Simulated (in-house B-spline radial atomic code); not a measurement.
**Ionising neutral actinium with different functionals**

Computed with a radial B-spline atomic code at the basis-set limit: four-component Dirac-Coulomb Hamiltonian, Fermi nucleus of rms radius 5.66974 fm, spin-restricted, spherical fractional occupations for the functionals, and exact exchange of hybrids averaged over the configuration. The ionisation energy is the difference of two self-consistent energies, [Rn] 6d1 7s2 → [Rn] 7s2, without Breit or QED terms; ε is the level of the shell that loses the electron (mean over j). The electron is taken from both j subshells in proportion to 2j + 1, so the result is a j average, not the step between ground levels.

```
   method                    rung  ΔSCF (eV)  -ε(6d) (eV)
BHandHLYP           global hybrid          ?            ?
CAM-B3LYP  range-separated hybrid          ?            ?
    HSE06  range-separated hybrid       5.13         2.70
  LC-wPBE  range-separated hybrid       4.94         5.06
```

(1) What does CAM-B3LYP give?

(2) What does BHandHLYP give?

(3) Among the functionals, which spreads more, the ΔSCF values or the orbital energies?

(4) How do they compare with the NIST value?

Answers

(1) ΔSCF 4.96 eV, and -ε(6d) = 4.00 eV.

(2) ΔSCF 4.90 eV, and -ε(6d) = 3.68 eV.

(3) The orbital energies: ΔSCF values span about 0.23 eV and the orbital energies 2.35 eV; here energy differences depend much less on the functional than eigenvalues do.

(4) NIST lists 5.380 eV (measured, ground level to ground level). Errors run from -0.48 to -0.25 eV; HSE06 is closest (-0.25 eV), but part of that can be cancellation, since the calculations leave out Breit-QED terms, spin polarisation, the choice among j levels, multiplet and fine-structure energies.

Time and hardware: 4 timed runs behind this needed 4.3 to 18 s of wall time each, on one thread (processor not recorded).
